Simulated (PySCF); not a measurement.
Compound: C2H9FOSi2.
Structure used (GFN2-xTB, normal-mode sample at 1000 K), in Å, numbered top down from 1:
```xyz
15
C2H9FOSi2 angstrom
C     -2.7251    0.5046   -0.2886
C     -1.6212   -0.1938    0.6452
O     -0.3523   -0.1656   -0.0820
Si     1.1860   -0.2687    0.6468
F      1.2248    0.8634    1.7824
Si     3.0004   -0.2078   -0.9504
H     -2.4553    1.5010   -0.8181
H     -2.8996   -0.2561   -1.0449
H     -3.6448    0.4327    0.2370
H     -1.5917    0.2789    1.6390
H     -2.0808   -1.2053    0.7431
H      0.6563   -1.2342    1.7864
H      2.8406   -0.8740   -2.2256
H      3.0858    1.1866   -1.4290
H      4.0642   -0.6155   -0.0226
```

Method used: TDDFT B3LYP/def2-SVPD, vertical, gas phase, core orbitals frozen in the response in PySCF 2.14.0, density-fitted response routines. The geometry is no minimum: it is one classical normal-mode sample at 1000 K about the GFN2-xTB minimum, 1.39 eV above it at that level.

Transition dipole moments from the ground state, in atomic units and in the frame of the coordinates above (overall signs are arbitrary), for the states with f of 0.002 or more among the lowest 5:

| state | E (eV) | μx | μy | μz |
| --- | --- | --- | --- | --- |
| S1 | 5.499 | 0.106 | -0.122 | 0.272 |
| S2 | 5.800 | 0.277 | 0.125 | -0.343 |
| S3 | 6.246 | -0.592 | -0.174 | 0.321 |
| S4 | 6.467 | -0.118 | -0.008 | -0.059 |
| S5 | 6.566 | -0.047 | -0.011 | -0.157 |

(1) Work out the oscillator strengths.

(2) What angle do the transition dipoles of S1 and S3 make?

(3) How is the summed strength of these states shared among x, y and z?

(4) What peak molar absorption coefficient would the strongest computed level give as a lone Gaussian band 0.5 eV wide at half height?

## Answers

(1) f = (2/3) ΔE |μ|² with ΔE in hartree (27.2114 eV).

| state | \|μ\|² (au) | \|μ\| (D) | f |
| --- | --- | --- | --- |
| S1 | 0.100 | 0.81 | 0.014 |
| S2 | 0.210 | 1.16 | 0.030 |
| S3 | 0.484 | 1.77 | 0.074 |
| S4 | 0.017 | 0.34 | 0.003 |
| S5 | 0.027 | 0.42 | 0.004 |

(2) |cos θ| = |μa·μb| / (|μa| |μb|) = 0.21, so θ ≈ 78° (taken between 0 and 90°, since the signs are arbitrary).

(3) (2/3) Σ ΔE μα² gives 0.069 for x, 0.009 for y and 0.047 for z, 0.124 in all.

(4) ε(max) = 2.175×10⁸ f / FWHM, with the width in cm⁻¹. S3: 2.175×10⁸ × 0.0741 / 4033 ≈ 4000 L mol⁻¹ cm⁻¹.

Timing: the TDDFT B3LYP/def2-SVPD run behind this (15 atoms in its input) took 40 s of wall time on one thread (processor not recorded).
